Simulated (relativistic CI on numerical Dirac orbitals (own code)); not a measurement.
## Cn CIV: computed level list

These numbers are calculated, not measured: Dirac-Coulomb-Breit CI, separate exchange-only KLI orbitals for each configuration, model QED (radiative potential, 1s self-energy scaled to tabulated hydrogen-like ionisation energies up to Z = 110 and extrapolated), unscaled Slater integrals (own radial code, finite nucleus).

Configuration list (outside the closed core 1s2): 2s²2p⁵, 2s2p⁶, 2s²2p⁴3s, 2s²2p⁴3p, 2s²2p⁴3d, 2p⁶3s, 2s2p⁵3s, 2p⁶3p, 2p⁶3d, 2s²2p⁴4s, 2s2p⁵3p, 2s²2p⁴4p, 2s²2p³3s², 2s²2p⁴4d, 2s²2p⁴4f, 2s2p⁵3d, 2s²2p³3s3p, 2s²2p⁴5s, 2s²2p³3s3d, 2s²2p⁴5p, 2s²2p³3p², 2s²2p⁴5d, 2s²2p⁴5f, 2s²2p⁴5g, 2s²2p³3p3d, 2s²2p³3d², 2s2p⁴3s², 2s2p⁵4s, 2s2p⁵4p, 2s2p⁴3s3p, 2s2p⁵4d, 2s2p⁵4f, 2s2p⁴3s3d, 2s2p⁴3p², 2s2p⁴3p3d, 2s2p⁵5s. Levels of other configurations are missing.

The lowest level is 2s²2p⁵ ²P°3/2, with 100 % of that term; Hund's rules for 2s²2p⁵ give ²P° with J = 3/2, in agreement.

```tsv
No.	Configuration	Term	J	E (eV)	%	Next component (%)	Landé g	jj configuration (%)
1	2s²2p⁵	²P°	3/2	0.0	100		1.248	2p3/2^3 (100)
2	2s²2p⁵	²P°	1/2	11034.0	100		0.526	2p1/2 2p3/2^4 (100)
3	2s2p⁶	²S	1/2	11925.9	100		1.864	2s (100)
4	2s²2p⁴3s	⁴P	5/2	18453.7	67	33 ²D	1.389	2p3/2^2 3s (100)
5	2s²2p⁴3s	²P	3/2	18475.5	56	33 ²D	1.110	2p3/2^2 3s (100)
6	2s²2p⁴3s	²S	1/2	18581.4	66	22 ⁴P	1.947	2p3/2^2 3s (100)
7	2s²2p⁴3p	²D°	5/2	18709.3	37	26 ⁴D°	1.122	2p3/2^2 3p1/2 (100)
8	2s²2p⁴3p	⁴P°	3/2	18712.9	30	26 ²P°	1.378	2p3/2^2 3p1/2 (100)
9	2s²2p⁴3p	²P°	1/2	18829.5	74	19 ⁴D°	0.610	2p3/2^2 3p1/2 (100)
10	2s²2p⁴3p	⁴D°	7/2	21877.2	67	33 ²F°	1.269	2p3/2^2 3p3/2 (100)
11	2s²2p⁴3p	²D°	5/2	21879.0	52	39 ⁴P°	1.267	2p3/2^2 3p3/2 (100)
12	2s²2p⁴3p	²P°	1/2	21881.3	52	37 ²S°	1.200	2p3/2^2 3p3/2 (100)
13	2s²2p⁴3p	²P°	3/2	21972.3	49	28 ²D°	1.263	2p3/2^2 3p3/2 (100)
14	2s²2p⁴3p	²P°	3/2	22023.1	72	11 ⁴D°	1.292	2p3/2^2 3p3/2 (100)
15	2s²2p⁴3d	²F	7/2	22118.9	39	30 ²G	1.042	2p3/2^2 3d3/2 (100)
16	2s²2p⁴3d	²F	5/2	22124.8	30	30 ⁴D	1.077	2p3/2^2 3d3/2 (100)
17	2s²2p⁴3d	⁴D	3/2	22127.7	31	31 ²D	1.139	2p3/2^2 3d3/2 (100)
18	2s²2p⁴3d	⁴P	1/2	22133.9	54	23 ²P	1.705	2p3/2^2 3d3/2 (100)
19	2s²2p⁴3d	²D	3/2	22245.5	70	17 ⁴F	0.774	2p3/2^2 3d3/2 (100)
20	2s²2p⁴3d	⁴F	9/2	22709.7	67	33 ²G	1.203	2p3/2^2 3d5/2 (100)
21	2s²2p⁴3d	²F	7/2	22711.4	50	40 ⁴D	1.200	2p3/2^2 3d5/2 (100)
22	2s²2p⁴3d	²P	1/2	22737.2	65	21 ²S	1.086	2p3/2^2 3d5/2 (100)
23	2s²2p⁴3d	²D	5/2	22774.4	53	20 ⁴P	1.186	2p3/2^2 3d5/2 (100)
24	2s²2p⁴3d	²P	3/2	22775.7	47	33 ²D	1.178	2p3/2^2 3d5/2 (100)
25	2s²2p⁴3d	²D	5/2	22852.8	70	9 ⁴D	1.166	2p3/2^2 3d5/2 (100)
26	2s²2p⁴4s	⁴P	5/2	28258.6	67	33 ²D	1.394	2p3/2^2 4s (100)
27	2s²2p⁴4s	²P	3/2	28265.6	56	33 ²D	1.104	2p3/2^2 4s (100)
28	2s²2p⁴4p	²D°	5/2	28359.8	37	26 ⁴D°	1.127	2p3/2^2 4p1/2 (100)
29	2s²2p⁴4p	⁴P°	3/2	28361.4	30	26 ²P°	1.372	2p3/2^2 4p1/2 (100)
30	2s²2p⁴4s	²S	1/2	28381.7	66	22 ⁴P	1.973	2p3/2^2 4s (100)
```

Energies count from the lowest computed level; ° marks odd parity. Filled j subshells are mostly left out of the jj labels.

The mean weight of the leading LS term, summed over parents, in these 30 levels is 58 %, and that of the leading jj configuration (from the same eigenvectors) 100 %, so jj coupling describes them better and the LS labels are nominal.

At this charge energies of transitions that change n are usually good to better than 1 %, and those within a shell (Δn = 0) to a few per cent.

LS names give the leading component of a level, which can be under half, so a name can repeat, a term be missing and a line seem to break the LS rules.

Cost: the run behind this took 3.1 s on one thread (processor not recorded).
